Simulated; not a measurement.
# Nudged elastic band run: CH₄Cl₂FIn

input.yaml

```yaml
crystal:
  periodic: [false, false, false]
  atoms:
    - { symbol: In, position_ang: [0.150111, -0.168043, 0.591661] }
    - { symbol: C, position_ang: [0.111616, 0.506129, 2.610395] }
    - { symbol: H, position_ang: [-0.885351, 0.328434, 3.031273] }
    - { symbol: H, position_ang: [0.866926, -0.045388, 3.185354] }
    - { symbol: H, position_ang: [0.342879, 1.578629, 2.638243] }
    - { symbol: Cl, position_ang: [1.87972, -0.023218, -0.974398] }
    - { symbol: Cl, position_ang: [-1.908424, -0.716362, -0.558955] }
    - { symbol: F, position_ang: [-0.121051, -2.526326, 0.689921] }
    - { symbol: H, position_ang: [-0.908626, -2.400755, 0.157905] }
basis:
  gaussian: { orbitals: def2-SVP }
hamiltonian:
  xc: cam_b3lyp
  dispersion: d4
neb:
  order_check: false
  images: 5
  f_tol: 0.05
  max_iterations: 60
  final_atoms:
    - { symbol: In, position_ang: [-0.1241403, -0.76908127, -0.25911909] }
    - { symbol: C, position_ang: [0.01039558, -0.10499472, 2.54014963] }
    - { symbol: H, position_ang: [-0.99288954, 0.26799974, 2.29016321] }
    - { symbol: H, position_ang: [0.16889885, 0.02337383, 3.6196334] }
    - { symbol: H, position_ang: [0.78721054, 0.47954481, 2.0219233] }
    - { symbol: Cl, position_ang: [1.74409007, 0.41283091, -0.94559288] }
    - { symbol: Cl, position_ang: [-2.28434751, -0.00457686, -0.58410992] }
    - { symbol: F, position_ang: [0.11852766, -2.59146557, 0.36946033] }
    - { symbol: H, position_ang: [0.10005465, -1.18053086, 2.31889102] }
  initial_path:
    images:
      - { positions_ang: [[0.150111, -0.168043, 0.591661], [0.111616, 0.506129, 2.610395], [-0.885351, 0.328434, 3.031273], [0.866926, -0.045388, 3.185354], [0.342879, 1.578629, 2.638243], [1.87972, -0.023218, -0.974398], [-1.908424, -0.716362, -0.558955], [-0.121051, -2.526326, 0.689921], [-0.908626, -2.400755, 0.157905]] }
      - { positions_ang: [[0.08541361, -0.16121915, 0.38214208], [0.07225162, 0.38666352, 2.56544039], [-0.9162908, 0.15944095, 2.98800777], [0.84838141, -0.18539678, 3.0930637], [0.28322712, 1.45805018, 2.66563291], [1.93521289, -0.06770522, -1.08145181], [-1.99572631, -0.61866213, -0.7730647], [-0.1406638, -2.39581398, 0.75903316], [-0.64400574, -2.04225739, 0.7725955]] }
      - { positions_ang: [[0.02071622, -0.1543953, 0.17262317], [0.03288725, 0.26719804, 2.52048578], [-0.94723059, -0.00955209, 2.94474254], [0.82983681, -0.32540557, 3.0007734], [0.22357524, 1.33747135, 2.69302283], [1.99070578, -0.11219244, -1.18850562], [-2.08302862, -0.52096225, -0.9871744], [-0.16027661, -2.26530196, 0.82814532], [-0.37938549, -1.68375978, 1.387286]] }
      - { positions_ang: [[-0.04398117, -0.14757145, -0.03689575], [-0.00647713, 0.14773257, 2.47553116], [-0.97817039, -0.17854514, 2.9014773], [0.81129222, -0.46541435, 2.9084831], [0.16392337, 1.21689253, 2.72041274], [2.04619867, -0.15667966, -1.29555943], [-2.17033093, -0.42326238, -1.2012841], [-0.17988941, -2.13478994, 0.89725748], [-0.11476523, -1.32526217, 2.0019765]] }
      - { positions_ang: [[-0.07070088, -0.35474139, -0.11097019], [-0.00085289, 0.06349014, 2.49707065], [-0.98307677, -0.02969685, 2.69770594], [0.5971611, -0.30248496, 3.1455332], [0.37168576, 0.97110996, 2.48758293], [1.9454958, 0.0331572, -1.17890391], [-2.20833645, -0.28370054, -0.99555937], [-0.08041705, -2.28701515, 0.7213251], [-0.0431586, -1.2770184, 2.10761467]] }
      - { positions_ang: [[-0.09742059, -0.56191133, -0.18504464], [0.00477135, -0.02075229, 2.51861014], [-0.98798316, 0.11915145, 2.49393457], [0.38302997, -0.13955556, 3.3825833], [0.57944815, 0.72532738, 2.25475311], [1.84479293, 0.22299405, -1.0622484], [-2.24634198, -0.1441387, -0.78983465], [0.0190553, -2.43924036, 0.54539271], [0.02844803, -1.22877463, 2.21325284]] }
      - { positions_ang: [[-0.1241403, -0.76908127, -0.25911909], [0.01039558, -0.10499472, 2.54014963], [-0.99288954, 0.26799974, 2.29016321], [0.16889885, 0.02337383, 3.6196334], [0.78721054, 0.47954481, 2.0219233], [1.74409007, 0.41283091, -0.94559288], [-2.28434751, -0.00457686, -0.58410992], [0.11852766, -2.59146557, 0.36946033], [0.10005465, -1.18053086, 2.31889102]] }
```

Launched with:

```bash
$ dft run input.yaml --threads 4 --pin off --max-ram 5120MiB --backend cpu --events-out ev --progress --plain --runs-dir out
```

Output, in part (warnings, iteration lines, the closing report on the highest movable image, with atoms numbered from 0):

```
NEB end point (image 0): max|allowed force component| = 2.644e-2 eV/Å (the criterion of neb.relax_end_points is 1.000e-2)
NEB end point (image 6): max|allowed force component| = 1.858e-2 eV/Å (the criterion of neb.relax_end_points is 1.000e-2)
NEB iter   1: max|band force component| = 5.558e1 eV/Å  barrier→ = 7.9076 eV  barrier← = 8.0582 eV  Δτ_max = 0.2000 Å  (192 SCF iters)
NEB iter   2: max|band force component| = 1.938e1 eV/Å  barrier→ = 2.4138 eV  barrier← = 2.5645 eV  Δτ_max = 0.2000 Å  (161 SCF iters)
NEB iter   3: max|band force component| = 1.168e1 eV/Å  barrier→ = 1.5784 eV  barrier← = 1.7290 eV  Δτ_max = 0.1960 Å  (158 SCF iters)
NEB iter   4: max|band force component| = 4.062e0 eV/Å  barrier→ = 0.9576 eV  barrier← = 1.1083 eV  Δτ_max = 0.2000 Å  (159 SCF iters)
NEB iter   5: max|band force component| = 1.445e0 eV/Å  barrier→ = 0.7552 eV  barrier← = 0.9059 eV  Δτ_max = 0.2000 Å  (162 SCF iters)
NEB iter   6: max|band force component| = 1.143e0 eV/Å  barrier→ = 0.7427 eV  barrier← = 0.8933 eV  Δτ_max = 0.1985 Å  (155 SCF iters)
NEB iter   7: max|band force component| = 7.084e-1 eV/Å  barrier→ = 0.7997 eV  barrier← = 0.9504 eV  Δτ_max = 0.1986 Å  (154 SCF iters)
NEB iter   8: max|band force component| = 6.051e-1 eV/Å  barrier→ = 0.7879 eV  barrier← = 0.9386 eV  CI = image 3  Δτ_max = 0.1188 Å  (153 SCF iters)
NEB iter   9: max|band force component| = 9.569e-1 eV/Å  barrier→ = 0.8283 eV  barrier← = 0.9790 eV  CI = image 3  Δτ_max = 0.2000 Å  (148 SCF iters)
NEB iter  10: max|band force component| = 9.791e-1 eV/Å  barrier→ = 0.9556 eV  barrier← = 1.1062 eV  CI = image 3  Δτ_max = 0.1970 Å  (153 SCF iters)
NEB iter  11: max|band force component| = 3.703e-1 eV/Å  barrier→ = 1.1248 eV  barrier← = 1.2755 eV  CI = image 3  Δτ_max = 0.1977 Å  (147 SCF iters)
NEB iter  12: max|band force component| = 4.545e-1 eV/Å  barrier→ = 1.1072 eV  barrier← = 1.2579 eV  CI = image 3  Δτ_max = 0.0992 Å  (149 SCF iters)
NEB iter  13: max|band force component| = 2.182e-1 eV/Å  barrier→ = 1.0916 eV  barrier← = 1.2423 eV  CI = image 3  Δτ_max = 0.0796 Å  (148 SCF iters)
NEB iter  14: max|band force component| = 1.765e-1 eV/Å  barrier→ = 1.0896 eV  barrier← = 1.2402 eV  CI = image 3  Δτ_max = 0.0184 Å  (143 SCF iters)
NEB iter  15: max|band force component| = 4.851e-2 eV/Å  barrier→ = 1.0887 eV  barrier← = 1.2394 eV  CI = image 3  Δτ_max = 0.0000 Å  (271 SCF iters)
Total energy: -34028.55300487 eV, -1250.5262575472 hartree
Atom 0 at    -0.022448    -0.432509     0.036892 Å, force    -0.000808    -0.024081     0.017158 eV/Å
Atom 1 at    -0.008641    -0.013097     2.333954 Å, force    -0.035158    -0.011446     0.014348 eV/Å
Atom 2 at    -0.171416    -0.580326     3.269668 Å, force     0.020983    -0.004893     0.001336 eV/Å
Atom 3 at     0.999214     0.416567     2.418355 Å, force     0.002497    -0.001486     0.007483 eV/Å
Atom 4 at    -0.773990     0.776404     2.345398 Å, force     0.013031     0.009644    -0.009921 eV/Å
Atom 5 at     2.087232    -0.443098    -0.932230 Å, force    -0.008053    -0.007227    -0.000855 eV/Å
Atom 6 at    -1.894625     0.354029    -1.087346 Å, force     0.003068    -0.004008     0.006311 eV/Å
Atom 7 at    -0.434580    -2.231889     1.124547 Å, force     0.030965     0.021334    -0.016389 eV/Å
Atom 8 at    -0.252946    -1.312981     1.862162 Å, force    -0.026525     0.022164    -0.019470 eV/Å
Dipole moment:     0.024572     0.230866     0.593702 e Å
```

The forces met the threshold. The profile has 2 maxima (images 3, 5) with wells between them (image 4): this band takes more than one step, which may be the mechanism or a detour left from its start path. Neighbouring images differ by up to 1.2 eV, so the band resolves the path poorly. A vibrational analysis at the climbing image gives one clearly imaginary mode, 1221i cm⁻¹: a first-order saddle point. The orbitals stay closed-shell, which can raise the energy where a bond breaks towards radicals; this wasn't checked here.

Final band (atoms are numbered from 1 in the order of the input):

```tsv
image	path coordinate (Å)	energy (kJ/mol)	In1–C2 (Å)	F8–H9 (Å)	C2–H9 (Å)
0	0.00	0.0	2.13	0.96	3.94
1	1.68	6.9	2.12	0.94	3.67
2	3.36	31.1	2.14	0.93	3.10
3	5.03	105.0	2.34	1.19	1.40
4	6.58	-14.3	2.90	2.49	1.10
5	8.13	-11.9	2.99	2.32	1.10
6	9.68	-14.5	2.88	2.41	1.10
```

Time of the run: 3 min on 4 threads of Arm Neoverse V2 (shared host), peak memory 0.34 GiB.
